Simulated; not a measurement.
The chromium ion Cr2+, 22 electrons, occupied as [Ne] 3s2 3p5.5 3d4.5 (fractional occupations, a model configuration).

All-electron calculation, scalar-relativistic Kohn-Sham, SCAN, spin-polarised, spherical densities, finite nucleus; open shells are filled with parallel spins first; meta-GGA in the generalised Kohn-Sham scheme; Fermi nuclear charge, rms radius 3.6452 fm. Program: a radial shooting solver on a logarithmic mesh with Libxc functionals.

Energy parts (eV):
total: -28556.872
kinetic: 28848.447
electron-nucleus: -67682.103
Hartree: 11600.109
exchange-correlation: -1323.325

Orbitals (lengths in bohr, moments of r in powers of bohr):
orbital  occ.  eigenvalue (eV)     <r^2>      <r>
1s up       1        -5926.180  0.005436  0.06357
1s down     1        -5925.926  0.005435  0.06357
2s up       1        -698.4593    0.1013   0.2927
2s down     1        -695.8569    0.1007   0.2919
2p up       3        -589.1329   0.08319   0.2599
2p down     3        -587.0002   0.08257   0.2591
3s up       1        -100.9346    0.9222   0.8948
3s down     1         -93.7504    0.9379   0.9018
3p up       3         -70.8897     1.062   0.9511
3p down   2.5         -63.8355     1.088   0.9613
3d up     4.5         -25.1337     1.785    1.185

The highest occupied level is 3d up at -25.134 eV. Spin moment in Bohr magnetons: 5.

Empty levels of this run are not shown, since the potential may be unsettled where no density lies.

Cost: the run behind this took 0.14 s on one thread (processor not recorded).
